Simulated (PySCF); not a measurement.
A geometry optimisation on `C[C@H](F)[GeH2][SiH3]`.

Method: PBE0-D3(BJ)/def2-SVP geometry optimisation, gas phase (PySCF 2.14.0). Start geometry: GFN2-xTB. The command runs a driver script over a list of jobs; the input below is this job's line of settings and its coordinates in Å.

Command:
```bash
OMP_NUM_THREADS=1 python probes_run.py task.json out
```

Input:
```
{"job": {"xc": "PBE0", "basis": "def2-SVP", "d3": "d3bj", "grid": 1, "shake": 0.01, "kind": "geom"}, "charge": 0, "multiplicity": 1}
C      1.632940    -1.090790    -0.032380
C      1.313240     0.415990    -0.062940
F      1.349900     0.911520     1.239070
Ge    -0.480890     0.895630    -0.729010
Si    -2.214670    -0.034640     0.592140
H      1.584260    -1.445580    -1.056180
H      0.872010    -1.588420     0.556900
H      2.608400    -1.257580     0.389540
H      2.106630     0.962730    -0.577290
H     -0.499660     2.400560    -0.793330
H     -0.516310     0.497620    -2.181080
H     -2.080190     0.441410     1.987100
H     -3.550160     0.363920     0.066550
H     -2.132670    -1.487450     0.593150
```

Q: Estimate the output.

A: 
```
step   0  E = -2546.88671855  max force = 0.033638
step   1  E = -2546.89206929  max force = 0.006081
step   2  E = -2546.89239253  max force = 0.002073
step   3  E = -2546.89241841  max force = 0.001012
step   4  E = -2546.89244105  max force = 0.000755
step   5  E = -2546.89244769  max force = 0.001147
step   6  E = -2546.89245119  max force = 0.001185
step   7  E = -2546.89245737  max force = 0.000617
step   8  E = -2546.89247293  max force = 0.000485
step   9  E = -2546.89248324  max force = 0.000965
step  10  E = -2546.89249610  max force = 0.000952
step  11  E = -2546.89251276  max force = 0.000505
step  12  E = -2546.89253096  max force = 0.000256
step  13  E = -2546.89254938  max force = 0.000395
step  14  E = -2546.89256631  max force = 0.000332
step  15  E = -2546.89258053  max force = 0.000072
optimisation converged
```

Energies in Eh; «max force» is the largest Cartesian gradient component in Eh/bohr.

Q: Give the first gradient maximum in eV/Å.

A: With 1 Eh/bohr = 51.422 eV/Å, 1.730 eV/Å.

Q: How much energy does the optimisation release, in eV?

A: E(step 0) − E(last step) = 0.005862 Eh, which is 0.160 eV.

Summary of the converged run: final energy -2546.89258 Eh after 15 steps; dipole 1.60 D.

Q: Give the final coordinates.

A: 0.165 Å rms from the input after alignment:
```
atom  x, y, z in Å
C1     1.6634   -0.8260   -0.3016
C2     1.3545    0.6507   -0.2725
F3     1.3936    1.1037    1.0414
Ge4   -0.4493    1.1268   -0.9573
Si5   -2.0204    0.3595    0.6563
H6     1.7073   -1.1902   -1.3391
H7     0.8993   -1.4092    0.2351
H8     2.6371   -1.0215    0.1748
H9     2.1207    1.2124   -0.8350
H10   -0.5332    2.6573   -1.1160
H11   -0.6724    0.4756   -2.3390
H12   -1.8280    1.0965    1.9403
H13   -3.4214    0.5693    0.1787
H14   -1.8155   -1.1016    0.9029
```

Q: Estimate the wall time. Hardware: an Arm Neoverse V2 with one thread, on a shared host. And the peak memory of the process?

A: About 2.2 min, with 0.54 GiB resident at the peak, the Python interpreter and its libraries included.
Labels such as C1 count atoms from 1, the log's own numbers from 0.
